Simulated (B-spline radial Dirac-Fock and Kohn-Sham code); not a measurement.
**Two-hole binding energies of Sg⁸⁰⁺**

System: seaborgium as Sg⁸⁰⁺ in the configuration [Ar] 3d8 (predicted ground configuration).

Input of the calculation (task.json; shells as n, l, electrons):

```json
{"items": [{
  "Z": 106,
  "q": 80,
  "cfg": [[1, 0, 2], [2, 0, 2], [2, 1, 6], [3, 0, 2], [3, 1, 6], [3, 2, 8]],
  "A": 269,
  "rrms": 5.9666,
  "do": ["binding", "quiet", "double"]
}]}
```

Command: `python xray_run.py task.json out`

These are calculated numbers from a B-spline atomic structure program; the model is Dirac-Fock (average of configuration) total-energy differences with a finite nucleus, the Breit interaction including its frequency dependence, and self-energy and vacuum-polarisation corrections. U is the two-hole binding energy less the two single-hole energies, the effective repulsion of the holes after relaxation. Each two-hole energy is an average over J within one jj subconfiguration.

```
          holes  E(a) (eV)  E(b) (eV)  E(ab) (eV)  U (eV)
           1s⁻²   171185.1   171185.1    345209.3  2839.1
   1s⁻¹ 2p1/2⁻¹   171185.1    38089.5    210264.4   989.8
   1s⁻¹ 3p3/2⁻¹   171185.1    12051.0    183519.7   283.6
           2s⁻²    39074.7    39074.7     78681.2   531.8
   2s⁻¹ 2p1/2⁻¹    39074.7    38089.5     77690.6   526.4
        2p1/2⁻²    38089.5    38089.5     76876.0   697.1
   2s⁻¹ 2p3/2⁻¹    39074.7    30153.7           ?       ?
2p1/2⁻¹ 2p3/2⁻¹    38089.5    30153.7     68773.5   530.3
        2p3/2⁻²    30153.7    30153.7     60788.8   481.4
   2s⁻¹ 3p1/2⁻¹    39074.7    14080.5     53439.3   284.1
   2s⁻¹ 3p3/2⁻¹    39074.7    12051.0     51370.6   245.0
2p1/2⁻¹ 3p3/2⁻¹    38089.5    12051.0     50397.2   256.8
   2p3/2⁻¹ 3s⁻¹    30153.7    14509.6     44921.7   258.4
3p1/2⁻¹ 3p3/2⁻¹    14080.5    12051.0     26325.9   194.5
```

Problem. Give the missing two-hole energy and U.

Solution. E(ab) = 69678.2 eV and U = 449.8 eV.
